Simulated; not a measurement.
CrC₆O₆⁺, that is Cr(CO)6 with one electron fewer. The state is a doublet with charge 1. Geometry PBE-D4/def2-SVP; atoms count from 1.

```xyz
13

Cr    0.000    0.000    0.000
C     0.871    0.464    1.682
O     1.383    0.736    2.668
C    -0.871   -0.464   -1.681
O    -1.383   -0.738   -2.667
C    -1.779    0.427    0.672
O    -2.825    0.678    1.065
C     1.779   -0.427   -0.672
O     2.824   -0.678   -1.066
C    -0.152   -1.886    0.468
O    -0.241   -2.994    0.741
C     0.152    1.887   -0.468
O     0.241    2.994   -0.742
```

Estimate the Mulliken populations from the PBE0/def2-TZVP orbitals of the program.


```
atom  charge (e)  spin (α − β)  d electrons
 Cr1       -0.18          1.16         4.99
  C2        0.17         -0.05            –
  O3        0.03          0.02            –
  C4        0.17         -0.05            –
  O5        0.03          0.02            –
  C6        0.17         -0.05            –
  O7        0.03          0.02            –
  C8        0.17         -0.05            –
  O9        0.03          0.02            –
 C10        0.17         -0.05            –
 O11        0.03          0.02            –
 C12        0.17         -0.05            –
 O13        0.03          0.02            –
```
Mulliken values depend strongly on the basis.

Where does the spin sit?

Summed by element: Cr 1.16, C -0.31, O 0.14, of 1 unpaired in all. Largest on single atoms: Cr1 1.16, C10 -0.05, C12 -0.05.

And the Mayer bond orders between heavy atoms (over 0.3)?

Cr1–C2 0.86 (1.95 Å); Cr1–C4 0.86 (1.95 Å); Cr1–C6 0.86 (1.95 Å); Cr1–C8 0.86 (1.95 Å); Cr1–C10 0.86 (1.95 Å); Cr1–C12 0.86 (1.95 Å); C2–O3 2.42 (1.14 Å); C4–O5 2.42 (1.14 Å); C6–O7 2.42 (1.14 Å); C8–O9 2.42 (1.14 Å); C10–O11 2.42 (1.14 Å); C12–O13 2.42 (1.14 Å).
